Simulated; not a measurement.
The cadmium ion Cd+, configuration [Ar] 3d10 4s2 4p5 4d10 5s2 (not the ground configuration). All-electron calculation, non-relativistic Kohn-Sham, PBE, spin-polarised, spherical densities, point nucleus; open shells are filled with parallel spins first (spin-orbit coupling, left out, can overturn this in heavy ions); relativity is left out, which matters for an element this heavy. Program: a radial shooting solver on a logarithmic mesh with Libxc functionals.

Normalised radial functions P(r) = r R(r), r in bohr:

r	5s up
0.001205	0.0147
0.001607	0.0192
0.002127	0.0248
0.002836	0.0319
0.003783	0.0406
0.005046	0.0508
0.006676	0.0617
0.008904	0.0730
0.01188	0.0823
0.01584	0.0862
0.02096	0.0802
0.02795	0.0585
0.03728	0.0169
0.04973	-0.0428
0.06579	-0.1047
0.08775	-0.1427
0.117	-0.1165
0.1561	-0.0079
0.2065	0.1365
0.2755	0.2162
0.3674	0.1198
0.4901	-0.1274
0.6484	-0.3217
0.8648	-0.2581
1.153	0.0834
1.538	0.4797
2.036	0.6916
2.715	0.6492
3.621	0.4256
4.83	0.1915
6.39	0.0563
8.523	0.0089

5s up: eigenvalue -14.080 eV, 4 radial nodes at r = 0.0408, 0.159, 0.427, 1.09 bohr, <r> = 2.61 bohr, 90 % of the charge inside 3.85 bohr.

The calculation behind this took 0.25 s on one thread (processor not recorded).
